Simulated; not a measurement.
The rutherfordium anion Rf- inside a hard spherical wall (all orbitals vanish at R), configuration held at [Rn] 5f14 6d3 7s2 and not refilled when levels cross. Calculated with a radial shooting solver on a logarithmic mesh with Libxc functionals: scalar-relativistic Kohn-Sham, LDA (Slater exchange, VWN5 correlation), spin-unpolarised, spherical densities, finite nucleus; Fermi nuclear charge, rms radius 5.95 fm (estimated from 0.836 A^(1/3) + 0.57 fm). Eigenvalues in eV, with the zero of energy where the potential of the charges vanishes at infinity; a dash marks a level that is unbound or too diffuse for the functional's potential to be trusted. A positive occupied level is held by the wall or, in an anion where self-interaction has pushed it up, behind a barrier. The pressure on the wall is -dE/dV.

| R (bohr) | E (hartree) | kinetic (hartree) | e(6p) | e(5f) | e(7s) | e(7p, empty) | e(6d) | e(7d, empty) | pressure (GPa) |
|---|---|---|---|---|---|---|---|---|---|
| 15 | -38442.7026 | 48060.238 | -28.502 | -12.439 | -1.427 | 2.111 | 2.293 | 3.524 | 0.0152 |
| 10 | -38442.6861 | 48060.254 | -27.243 | -11.167 | -0.529 | 3.349 | 3.342 | 6.878 | 0.185 |
| 6 | -38442.5158 | 48060.899 | -22.836 | -6.643 | 2.949 | 8.993 | 7.267 | 19.220 | 9.47 |
| 3.5 | -38440.6233 | 48067.925 | -9.716 | 7.693 | 23.579 | 41.525 | 23.126 | 70.543 | 502 |
| 3 | -38438.5521 | 48076.054 | -1.867 | 16.446 | 41.366 | 67.290 | 34.158 | 105.39 | 1630 |
| 2.5 | -38433.1355 | 48097.235 | 14.068 | 33.131 | 80.858 | 120.25 | 56.750 | 172.29 | 6590 |

Run times: 6 timed runs behind this needed 0.23 to 0.33 s of wall time each (median 0.24 s), on one thread (processor not recorded).
